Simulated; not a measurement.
BiCl2 (SMILES [Cl][Bi][Cl]), doublet, geometry from GFN2-xTB (such geometries of metal compounds can be far from the true shape) (the spin is typed, not shown lowest) (core potentials on Bi), atoms displaced at random by about 0.1 Å a coordinate.

The input:
Input:
```yaml
crystal:
  periodic: [false, false, false]
  atoms:
    - {symbol: Bi, position_ang: [0.12772525, 0.33241501, 0.46059554]}
    - {symbol: Cl, position_ang: [0.52554628, 0.49004618, -2.04989429]}
    - {symbol: Cl, position_ang: [-2.12179381, -0.36815587, 0.30099136]}
basis:
  gaussian:
    orbitals: def2-SV_P_.json
hamiltonian:
  xc: b3lyp
magnetization: {spin_polarized: true, initial_magnetization: 1}
relax: {}
```
The basis file holds def2-SV(P) in the JSON format of the Basis Set Exchange.

What does this run give for the <S^2>, total energy at the end of the optimisation, number of basis functions, dipole moment, Mulliken (on the basis functions themselves) charges in atom order?


```yaml
"<S^2>": 0.752
total_energy_at_the_end_of_the_optimisation: -1134.9118 Eh
number_of_basis_functions: 62
dipole_moment: 3.76 D
Mulliken (on the basis functions themselves) charges in atom order: Bi1 0.62, Cl2 -0.31, Cl3 -0.31
```

Roughly what does it cost on one core?

roughly 13 core-seconds.
